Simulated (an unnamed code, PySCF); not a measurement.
C₃H₆BNO₂, SMILES C1B(O)CN=CO1. Atoms are numbered in the order given.

```xyz
13

O     -2.3061    -0.1417     0.5984
B     -0.9888    -0.0647     0.2735
C      0.0739    -0.9098     1.0599
N      1.4564    -0.7387     0.6136
C      1.7348     0.0412    -0.3381
O      0.9473     0.8306    -1.1090
C     -0.4655     0.8676    -0.8978
H     -2.8853     0.4120     0.0621
H     -0.1848    -1.9844     1.0115
H      0.0181    -0.6784     2.1405
H      2.7777     0.1615    -0.6649
H     -0.7471     1.9206    -0.7049
H     -0.9535     0.5945    -1.8530
```

Geometry: ωB97X-D3(BJ)/def2-SVP. This is a generated structure with no PubChem entry under its InChIKey; it may be hypothetical. The values are those of a single conformer.

Two levels are set side by side: PBE-D3(BJ)/def2-SVP (unnamed code) and ωB97X-D3(BJ)/def2-SVP (PySCF). Each level has its own optimised geometry; the coordinates shown are those of the second. Frequencies come from the Hessian of PySCF at each geometry. Differences are taken from unrounded values.

| quantity | ωB97X-D3(BJ) |
|---|---|
| mean bond length (Å) | 1.270 |
| bond O1–B2 (Å) | 1.359 |
| bond B2–C3 (Å) | 1.569 |
| bond B2–C7 (Å) | 1.586 |
| bond C3–N4 (Å) | 1.463 |
| bond N4–C5 (Å) | 1.262 |
| bond C5–O6 (Å) | 1.356 |
| bond O6–C7 (Å) | 1.429 |
| bond O1–H8 (Å) | 0.964 |
| bond C3–H9 (Å) | 1.106 |
| bond C3–H10 (Å) | 1.106 |
| bond C5–H11 (Å) | 1.099 |
| bond C7–H12 (Å) | 1.107 |
| bond C7–H13 (Å) | 1.107 |
| highest harmonic wavenumber (cm⁻¹) | 3893 |
| mean harmonic wavenumber (cm⁻¹) | 1348 |
| zero-point energy (kcal/mol) | 63.58 |

### Question
What does PBE-D3(BJ) give, and how far is it from ωB97X-D3(BJ)? (The exact figures need the calculation; the answer reports its results.)

### Answer

| quantity | PBE-D3(BJ) | PBE-D3(BJ) minus ωB97X-D3(BJ) |
|---|---|---|
| mean bond length (Å) | 1.278 | 0.008 |
| bond O1–B2 (Å) | 1.364 | 0.006 |
| bond B2–C3 (Å) | 1.571 | 0.002 |
| bond B2–C7 (Å) | 1.587 | 0.002 |
| bond C3–N4 (Å) | 1.465 | 0.002 |
| bond N4–C5 (Å) | 1.274 | 0.012 |
| bond C5–O6 (Å) | 1.366 | 0.011 |
| bond O6–C7 (Å) | 1.440 | 0.011 |
| bond O1–H8 (Å) | 0.976 | 0.012 |
| bond C3–H9 (Å) | 1.116 | 0.010 |
| bond C3–H10 (Å) | 1.116 | 0.010 |
| bond C5–H11 (Å) | 1.107 | 0.008 |
| bond C7–H12 (Å) | 1.116 | 0.009 |
| bond C7–H13 (Å) | 1.116 | 0.009 |
| highest harmonic wavenumber (cm⁻¹) | 3692 | -201 |
| mean harmonic wavenumber (cm⁻¹) | 1287 | -61 |
| zero-point energy (kcal/mol) | 60.72 | -2.86 |

GGA bonds tend to be longer and softer than those of functionals with exact exchange. Differences between two approximate levels are no errors against the true value.
